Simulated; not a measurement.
Nb(OEt)4 (C₈H₂₀NbO₄). Total charge 0; doublet. Geometry r2SCAN-D4/def2-SVP, basis def2-TZVP.

Cartesian coordinates in Å:
```
Nb 0.256 -0.163 -0.435
O -0.691 1.484 -0.236
C -1.850 2.056 0.304
C -3.099 1.627 -0.449
H -1.938 1.785 1.376
H -1.742 3.157 0.260
H -3.996 2.105 -0.025
H -3.023 1.906 -1.511
H -3.231 0.534 -0.392
O -0.056 -2.020 -0.759
C -0.816 -3.079 -0.243
C -2.302 -2.761 -0.206
H -0.636 -3.971 -0.872
H -0.457 -3.322 0.778
H -2.877 -3.622 0.171
H -2.501 -1.903 0.458
H -2.672 -2.511 -1.214
O 0.558 -0.398 1.434
C 1.314 -0.006 2.547
C 0.866 1.345 3.078
H 1.207 -0.780 3.331
H 2.389 0.027 2.276
H 1.472 1.643 3.949
H 0.966 2.120 2.301
H -0.191 1.308 3.388
O 1.126 0.247 -2.073
C 2.271 0.725 -2.722
C 3.548 0.155 -2.127
H 2.196 0.452 -3.791
H 2.286 1.832 -2.674
H 4.432 0.530 -2.668
H 3.647 0.442 -1.068
H 3.544 -0.945 -2.186
```

| run | HOMO (eV) | LUMO (eV) |
| --- | --- | --- |
| A | -3.75 | -1.75 |
| B | -4.79 | -1.14 |
| C | -3.78 | -2.01 |
| D | -3.37 | -2.08 |
| E | -5.11 | -0.94 |

In the def2 sets Nb takes a core potential; there is no spin–orbit coupling. Single mean-field runs in def2-TZVP are fitted with def2-universal-jkfit. No other spin state of charge 0 was run.

HOMO and LUMO are taken over both spins.

Task: The runs used B97M-V, PBE, PBE0, r2SCAN, r2SCAN0. Estimate which is which.

Result: A r2SCAN (0 % exact exchange); B PBE0 (25 % exact exchange); C B97M-V (0 % exact exchange); D PBE (0 % exact exchange); E r2SCAN0 (25 % exact exchange). Exact exchange lowers occupied and raises empty levels; among semilocal functionals meta-GGAs tend to open the gap a little, and such runs are hard to tell apart. The gap grows from 1.29 eV (PBE) to 4.17 eV (r2SCAN0).

Time and hardware: 5 timed runs behind this (inputs of 33 atoms) took 7 to 12 s of wall time each (median 8.5 s), on one NVIDIA H100 GPU, with 2 threads of AMD EPYC 7R13. Among them: r2SCAN-D4/def2-TZVP single point, 8.5 s; B97M-V/def2-TZVP single point, 12 s. Launch command: `dft run in.yaml --threads 2 --pin off --events-out ev --progress --plain --max-ram 32768MiB --backend cuda --devices 0, --max-vram 18GiB`. This isn't a like-for-like benchmark. The hosts and some GPUs were shared, so the times are rough. The program was a development build.
